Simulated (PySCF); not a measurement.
PySCF input (TPSSh/def2-TZVPD):

```python
from pyscf import gto, scf, dft

mol = gto.M(
    atom='''
    C    -1.39407427    0.31125933    0.08560637
    S     0.21812812   -0.47731152   -0.16050843
    O     1.25021987    0.54878991    0.20740210
    H    -1.49404191    0.60737804    1.12971549
    H    -2.16499402   -0.41525214   -0.17549729
    H    -1.46832735    1.18698323   -0.55893828
    ''',
    basis='def2-tzvpd',
    charge=0,
    spin=1,
    verbose=4,
)

mf = dft.UKS(mol, xc='tpssh').density_fit(auxbasis='def2-universal-jkfit')
mf.grids.level = 3
mf.conv_tol = 1e-9
mf.max_cycle = 100
mf.max_memory = 1500
mf.kernel()
if not mf.converged:
    mf = mf.newton()
    mf.kernel(mf.make_rdm1())
for _ in range(2):
    mo, _, stable, _ = mf.stability(return_status=True)
    if stable:
        break
    mf.kernel(mf.make_rdm1(mo, mf.mo_occ))
mf.analyze()
```

Output:

```
PySCF version 2.14.0

[INPUT] verbose = 4
[INPUT] num. atoms = 6
[INPUT] num. electrons = 33
[INPUT] charge = 0
[INPUT] spin (= nelec alpha-beta = 2S) = 1
[INPUT] symmetry False subgroup None
[INPUT] Mole.unit = angstrom
[INPUT] Symbol           X                Y                Z      unit          X                Y                Z       unit  Magmom
[INPUT]  1 C     -1.394074270000   0.311259330000   0.085606370000 AA   -2.634418567603   0.588194887416   0.161772593818 Bohr   0.0
[INPUT]  2 S      0.218128120000  -0.477311520000  -0.160508430000 AA    0.412202406866  -0.901988048900  -0.303316973384 Bohr   0.0
[INPUT]  3 O      1.250219870000   0.548789910000   0.207402100000 AA    2.362573149789   1.037062629825   0.391933166660 Bohr   0.0
[INPUT]  4 H     -1.494041910000   0.607378040000   1.129715490000 AA   -2.823330028522   1.147778149675   2.134852874779 Bohr   0.0
[INPUT]  5 H     -2.164994020000  -0.415252140000  -0.175497290000 AA   -4.091245759121  -0.784712817240  -0.331641813703 Bohr   0.0
[INPUT]  6 H     -1.468327350000   1.186983230000  -0.558938280000 AA   -2.774736552708   2.243073219152  -1.056240269735 Bohr   0.0

nuclear repulsion = 107.056439978189
number of shells = 58
number of NR pGTOs = 212
number of NR cGTOs = 150
basis = def2-tzvpd
ecp = {}

******** <class 'pyscf.df.df_jk.DFUKS'> ********
method = DFUKS
initial guess = minao
damping factor = 0
level_shift factor = 0
DIIS = <class 'pyscf.scf.diis.CDIIS'>
diis_start_cycle = 1
diis_space = 8
diis_damp = 0
SCF conv_tol = 1e-09
SCF conv_tol_grad = None
SCF max_cycles = 100
direct_scf = False
number electrons alpha = 17  beta = 16
XC library pyscf.dft.libxc version 7.1.2
    S. Lehtola, C. Steigemann, M. J. T. Oliveira, and M. A. L. Marques,  SoftwareX 7, 1–5 (2018)
XC functionals = tpssh
    V. N. Staroverov, G. E. Scuseria, J. Tao, and J. P. Perdew,  J. Chem. Phys. 119, 12129 (2003)
radial grids:
    Treutler-Ahlrichs [JCP 102, 346 (1995); DOI:10.1063/1.469408] (M4) radial grids

becke partition: Becke, JCP 88, 2547 (1988); DOI:10.1063/1.454033
pruning grids: <function nwchem_prune>
grids dens level: 3
symmetrized grids: False
atomic radii adjust function: <function treutler_atomic_radii_adjust>
small_rho_cutoff = 0
Set gradient conv threshold to 3.16228e-05
tot grids = 76504
******** <class 'pyscf.df.df.DF'> ********
auxbasis = def2-universal-jkfit
init E= -513.597481693601
  alpha nocc = 17  HOMO = -0.222386558643187  LUMO = -0.0426041873603123
  beta  nocc = 16  HOMO = -0.328304277186042  LUMO = -0.22238655864318

WARN: HOMO -0.222386558643187 >= LUMO -0.22238655864318
[...]
  beta  nocc = 16  HOMO = -0.261350019663482  LUMO = -0.126896851674921
  HOMO = -0.22430534429  LUMO = -0.126896851675  gap/eV = 2.65062
Extra cycle  E= -513.375275355063  delta_E= 7.05e-12  |g|= 6.63e-06  |ddm|= 7.65e-06
converged SCF energy = -513.375275355063  <S^2> = 0.75627112  2S+1 = 2.0062613
uhf_internal: lowest eigs of H = [0.15847613 0.33422844 0.3450351 ]
<class 'pyscf.df.df_jk.DFUKS'> wavefunction is stable in the internal stability analysis
**** SCF Summaries ****
Total Energy =                        -513.375275355062854
Nuclear Repulsion Energy =             107.056439978188664
One-electron Energy =                 -918.901848247309431
Two-electron Energy =                  298.470132914057842
Two-electron Coulomb Energy =          339.324238218505457
DFT Exchange-Correlation Energy =      -40.854105304447600
HOMO-LUMO gap [eV] =                     2.650620094182052
**** MO energy ****
                             alpha | beta                alpha | beta
MO #1   energy= -88.7994220000598  | -88.7961299611896  occ= 1 | 1
MO #2   energy= -19.074731674872   | -19.0617345885454  occ= 1 | 1
MO #3   energy= -10.1495356744287  | -10.1498795470418  occ= 1 | 1
MO #4   energy= -7.93717216635454  | -7.93434792731059  occ= 1 | 1
MO #5   energy= -5.88678913656919  | -5.8851119627113   occ= 1 | 1
MO #6   energy= -5.88563401815157  | -5.88029706574789  occ= 1 | 1
MO #7   energy= -5.88176351841142  | -5.87566487149009  occ= 1 | 1
MO #8   energy= -1.02172465416679  | -1.00027787502013  occ= 1 | 1
MO #9   energy= -0.758317843971597 | -0.749299607493171 occ= 1 | 1
MO #10  energy= -0.611607134133635 | -0.590978542960713 occ= 1 | 1
MO #11  energy= -0.450502362069223 | -0.441908564724526 occ= 1 | 1
MO #12  energy= -0.444998474914575 | -0.43643842385901  occ= 1 | 1
MO #13  energy= -0.427547610489737 | -0.420834230020976 occ= 1 | 1
MO #14  energy= -0.388312563870837 | -0.368323606707235 occ= 1 | 1
MO #15  energy= -0.37769672420076  | -0.339897356216563 occ= 1 | 1
MO #16  energy= -0.270303018198696 | -0.261350019663482 occ= 1 | 1
MO #17  energy= -0.224305344290251 | -0.126896851674921 occ= 1 | 0
MO #18  energy= -0.00790719732704265 | -0.0030175038419711 occ= 0 | 0
MO #19  energy= 0.00157853086710804 | 0.00651091053520731 occ= 0 | 0
MO #20  energy= 0.0144993203603889 | 0.0194614208279537 occ= 0 | 0
MO #21  energy= 0.0301667427768484 | 0.0350836685803627 occ= 0 | 0
MO #22  energy= 0.0472144756685983 | 0.05053441818754   occ= 0 | 0
MO #23  energy= 0.0587227636413444 | 0.0623979225165693 occ= 0 | 0
MO #24  energy= 0.0728059289340466 | 0.0803112779253628 occ= 0 | 0
MO #25  energy= 0.0822947525027049 | 0.0839339537664871 occ= 0 | 0
MO #26  energy= 0.0846176801175587 | 0.0905044801505667 occ= 0 | 0
MO #27  energy= 0.112309612946843  | 0.114969706809294  occ= 0 | 0
MO #28  energy= 0.114195577458738  | 0.1163956024374    occ= 0 | 0
MO #29  energy= 0.129309784374726  | 0.130851376713575  occ= 0 | 0
MO #30  energy= 0.140247296738459  | 0.147527130487511  occ= 0 | 0
MO #31  energy= 0.157448627672876  | 0.162866897675252  occ= 0 | 0
MO #32  energy= 0.163427461917698  | 0.165465324015744  occ= 0 | 0
MO #33  energy= 0.173884198865777  | 0.175709533860011  occ= 0 | 0
MO #34  energy= 0.203178779910629  | 0.206414887784569  occ= 0 | 0
MO #35  energy= 0.221695311800519  | 0.226525871174256  occ= 0 | 0
MO #36  energy= 0.22379154827926   | 0.231821337093156  occ= 0 | 0
MO #37  energy= 0.237600811842734  | 0.23962432893142   occ= 0 | 0
MO #38  energy= 0.239632856031472  | 0.245551734496153  occ= 0 | 0
MO #39  energy= 0.24933103948663   | 0.250893117265299  occ= 0 | 0
MO #40  energy= 0.26008958625659   | 0.261792169495098  occ= 0 | 0
MO #41  energy= 0.281197551905455  | 0.284270149068493  occ= 0 | 0
MO #42  energy= 0.282699778197893  | 0.285181194756791  occ= 0 | 0
MO #43  energy= 0.294052889601756  | 0.296813694708516  occ= 0 | 0
MO #44  energy= 0.305616546811394  | 0.310752043211038  occ= 0 | 0
MO #45  energy= 0.330192788366632  | 0.332413119128191  occ= 0 | 0
MO #46  energy= 0.337899822008143  | 0.347828337650302  occ= 0 | 0
MO #47  energy= 0.348680535929984  | 0.350316434545192  occ= 0 | 0
MO #48  energy= 0.367324401949495  | 0.37029634727262   occ= 0 | 0
MO #49  energy= 0.376396439879412  | 0.378313092902262  occ= 0 | 0
MO #50  energy= 0.386052883327004  | 0.388538858266074  occ= 0 | 0
MO #51  energy= 0.40700875944237   | 0.412816733043328  occ= 0 | 0
MO #52  energy= 0.423372314243389  | 0.428748256892748  occ= 0 | 0
MO #53  energy= 0.437063980176407  | 0.442369712834557  occ= 0 | 0
MO #54  energy= 0.439327360612387  | 0.447994661428815  occ= 0 | 0
MO #55  energy= 0.465374127625859  | 0.467018997528055  occ= 0 | 0
MO #56  energy= 0.469828840297358  | 0.485206291830372  occ= 0 | 0
MO #57  energy= 0.482007226713261  | 0.488953484713144  occ= 0 | 0
MO #58  energy= 0.540882292542159  | 0.544077790269082  occ= 0 | 0
MO #59  energy= 0.565702960118757  | 0.578481106133122  occ= 0 | 0
MO #60  energy= 0.566949371058859  | 0.578706143242604  occ= 0 | 0
MO #61  energy= 0.589800288516649  | 0.600660158089503  occ= 0 | 0
MO #62  energy= 0.597307908176508  | 0.604655393480641  occ= 0 | 0
MO #63  energy= 0.626090916564228  | 0.635340894479447  occ= 0 | 0
MO #64  energy= 0.657878689166014  | 0.664674863684126  occ= 0 | 0
MO #65  energy= 0.665522540648605  | 0.66697247178765   occ= 0 | 0
MO #66  energy= 0.681404373644365  | 0.683176345937754  occ= 0 | 0
MO #67  energy= 0.691237787654272  | 0.697993291464258  occ= 0 | 0
MO #68  energy= 0.696521978187643  | 0.698083648502941  occ= 0 | 0
MO #69  energy= 0.724682138821291  | 0.72908615950598   occ= 0 | 0
MO #70  energy= 0.798392442341715  | 0.805710517098594  occ= 0 | 0
MO #71  energy= 0.817473197851465  | 0.833846907857481  occ= 0 | 0
MO #72  energy= 0.883423071105971  | 0.890015820649448  occ= 0 | 0
MO #73  energy= 0.887887075443262  | 0.891760553440683  occ= 0 | 0
MO #74  energy= 0.914560891747014  | 0.917117080520774  occ= 0 | 0
MO #75  energy= 0.931378847787611  | 0.934735319405397  occ= 0 | 0
MO #76  energy= 0.980271718666572  | 0.984128023182571  occ= 0 | 0
MO #77  energy= 1.04539397116154   | 1.05050411681371   occ= 0 | 0
MO #78  energy= 1.0623828877652    | 1.07355945804064   occ= 0 | 0
MO #79  energy= 1.12917329099147   | 1.13458077066697   occ= 0 | 0
MO #80  energy= 1.16568855615023   | 1.16867975196405   occ= 0 | 0
MO #81  energy= 1.47627361770716   | 1.493585625108     occ= 0 | 0
MO #82  energy= 1.52428835407643   | 1.5346367156523    occ= 0 | 0
MO #83  energy= 1.54735768307878   | 1.5635488619689    occ= 0 | 0
MO #84  energy= 1.55443193298368   | 1.57055709809195   occ= 0 | 0
MO #85  energy= 1.56696352784928   | 1.58625226923453   occ= 0 | 0
MO #86  energy= 1.58508130076738   | 1.5913970905723    occ= 0 | 0
MO #87  energy= 1.58894259842217   | 1.5972003189378    occ= 0 | 0
MO #88  energy= 1.62304286920586   | 1.63589764492328   occ= 0 | 0
MO #89  energy= 1.70230814364233   | 1.71632288785929   occ= 0 | 0
MO #90  energy= 1.72493428890369   | 1.72972752963139   occ= 0 | 0
MO #91  energy= 1.72902996390192   | 1.74165553661098   occ= 0 | 0
MO #92  energy= 1.74011444347414   | 1.74538582862433   occ= 0 | 0
MO #93  energy= 1.77749389159019   | 1.78743104548297   occ= 0 | 0
MO #94  energy= 1.81437886416286   | 1.81689088993288   occ= 0 | 0
MO #95  energy= 1.82116471195126   | 1.83541740818386   occ= 0 | 0
MO #96  energy= 1.8801588703597    | 1.8853818799577    occ= 0 | 0
MO #97  energy= 1.89459277087894   | 1.91603591905199   occ= 0 | 0
MO #98  energy= 1.91971683912351   | 1.93833708611489   occ= 0 | 0
MO #99  energy= 1.93167792836701   | 1.94386047224464   occ= 0 | 0
MO #100 energy= 2.02047173792954   | 2.03352784499923   occ= 0 | 0
MO #101 energy= 2.06522181473622   | 2.07413943049089   occ= 0 | 0
MO #102 energy= 2.16912678321167   | 2.17545025898169   occ= 0 | 0
MO #103 energy= 2.17618889549485   | 2.18391802761278   occ= 0 | 0
MO #104 energy= 2.26263610855784   | 2.26887953619701   occ= 0 | 0
[...]
```

It need not be the lowest isomer of its formula.
